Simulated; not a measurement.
Fl I, 114 electrons, occupied as [Rn] 5f14 6d9 7s2 7p2 7d1 (a chosen configuration; the ground configuration is not known). Method: scalar-relativistic Kohn-Sham, exchange-only B88, spin-polarised, spherical densities, point nucleus; open shells are filled with parallel spins first (spin-orbit coupling, left out, can overturn this in heavy ions); computed with a radial shooting solver on a logarithmic mesh with Libxc functionals.

Local quantities along the radius. ELF = 1/(1 + alpha^2) is the electron localisation function; alpha = (tau - tau_W)/tau_unif compares the Pauli kinetic energy density with that of the uniform gas (summed over spins); -r V(r) is the screened charge that the Kohn-Sham potential of spin up presents (atomic units). tau is taken from the large components.

r (bohr)     ELF     alpha  -r V(r)
0.0005249  1.000  0.009569    113.6
0.0007464  1.000   0.01277    113.3
0.001061   1.000   0.01774    113.0
0.001509   0.999   0.02609    112.6
0.002146   0.998   0.04146    112.0
0.003076   0.995   0.07419    111.1
0.004373   0.978    0.1502    110.0
0.006219   0.890    0.3510    108.4
0.008842   0.578    0.8543    106.4
0.01257    0.332     1.418    103.6
0.01788    0.488     1.024    100.1
0.02542    0.740    0.5935    95.58
0.03614    0.672    0.6984    89.86
0.05139    0.356     1.346    82.84
0.07308    0.568    0.8716    74.55
0.1039     0.649    0.7358    65.02
0.1489     0.344     1.382    54.30
0.2118     0.682    0.6831    43.61
0.3011     0.444     1.120    33.36
0.4282     0.489     1.022    24.11
0.6088     0.597    0.8221    16.05
0.8657     0.442     1.125    9.980
1.231      0.550    0.9048    5.917
1.75       0.486     1.029    3.409
2.489      0.434     1.141    2.075
3.539      0.376     1.288    1.374
5.072      0.088     3.209   0.9263
7.212      0.049     4.402   0.6995
10.26      0.053     4.232   0.5665
14.58      0.018     7.406   0.4000
20.73      0.002     25.54   0.2656

On this mesh the ELF has minima near r = 0.013, 0.051, 0.15, 0.36, 0.87 bohr, which separate the shells, and maxima near 0.030 (0.75), 0.087 (0.69), 0.21 (0.68), 0.51 (0.65), 1.2 (0.55).

Self-consistent cycle (total energy in hartree, residual of the potential): 1: -49433.06773, 2e+01; 2: -49435.73713, 1e+01; 3: -49431.77787, 2e+00; 4: -49430.71295, 3e-01; 5: -49430.73479, 2e-02; 6: -49430.74603, 2e-03; 7: -49430.74651, 2e-04; 8: -49430.74661, 2e-04; 9: -49430.74660, 2e-04; 10: -49430.74660, 2e-06; 11: -49430.74660, 9e-07; 12: -49430.74660, 5e-07; 13: -49430.74660, 3e-07; 14: -49430.74660, 3e-08; 15: -49430.74660, 3e-09.

The run behind this took 0.51 s (wall time) on one thread (processor not recorded).
